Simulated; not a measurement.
C₇H₂₁N₃Si⁺, that is SiMe(NMe2)3 with one electron fewer. Charge 1, multiplicity 2. Geometry r2SCAN-D4/def2-SVP, that of the neutral singlet.

```xyz
32

Si   -0.394    0.207   -0.259
C    -1.833    0.962   -1.206
H    -1.972    0.469   -2.182
H    -1.670    2.035   -1.396
H    -2.778    0.863   -0.646
N    -0.527   -1.530   -0.284
C     0.608   -2.415   -0.398
C    -1.762   -2.205    0.041
H     0.817   -2.964    0.546
H     1.511   -1.844   -0.662
H     0.449   -3.181   -1.185
H    -2.598   -1.490    0.092
H    -2.022   -2.969   -0.719
H    -1.715   -2.728    1.021
N    -0.427    0.766    1.391
C    -0.065   -0.061    2.518
C    -0.590    2.163    1.722
H     0.902    0.241    2.976
H     0.025   -1.112    2.204
H    -0.830   -0.010    3.320
H    -0.890    2.744    0.836
H    -1.370    2.309    2.497
H     0.345    2.619    2.115
N     1.107    0.682   -1.005
C     1.321    0.572   -2.429
C     2.304    0.994   -0.260
H     1.731    1.510   -2.855
H     0.376    0.357   -2.952
H     2.034   -0.240   -2.691
H     2.071    1.083    0.812
H     3.092    0.218   -0.373
H     2.750    1.954   -0.591
```

(1) Estimate the α-spin orbital energies around the gap (eV) with PBE-D4/def2-SVP, BLYP-D4/def2-SVP, PBE0-D4/def2-SVP.

Answers

(1) 
```csv
orbital,PBE-D4/def2-SVP,BLYP-D4/def2-SVP,PBE0-D4/def2-SVP
HOMO−5,-12.62,-12.52,-14.13
HOMO−4,-12.62,-12.52,-14.13
HOMO−3,-12.06,-11.92,-13.52
HOMO−2,-9.83,-9.71,-11.34
HOMO−1,-9.82,-9.71,-11.34
HOMO,-9.62,-9.50,-11.12
LUMO,-3.35,-3.29,-2.48
LUMO+1,-2.63,-2.51,-1.68
LUMO+2,-2.63,-2.51,-1.67
LUMO+3,-2.51,-2.46,-1.60
LUMO+4,-2.20,-2.12,-1.25
LUMO+5,-2.20,-2.12,-1.25
β HOMO,-9.37,-9.24,-10.30
β LUMO,-9.10,-8.97,-8.83
```

Wall time of the runs with 32 atoms in the input: BLYP-D4/def2-SVP single point, 11 s; PBE-D4/def2-SVP single point, 11 s; PBE0-D4/def2-SVP single point, 28 s. They ran on 4 threads of Arm Neoverse V2. Launch command: `dft run in.yaml --threads 4 --pin off --events-out ev --progress --plain --max-ram 6963MiB`. The times give a sense of scale, and aren't a controlled comparison. The hosts were shared, so the times are rough. The program was a development build.
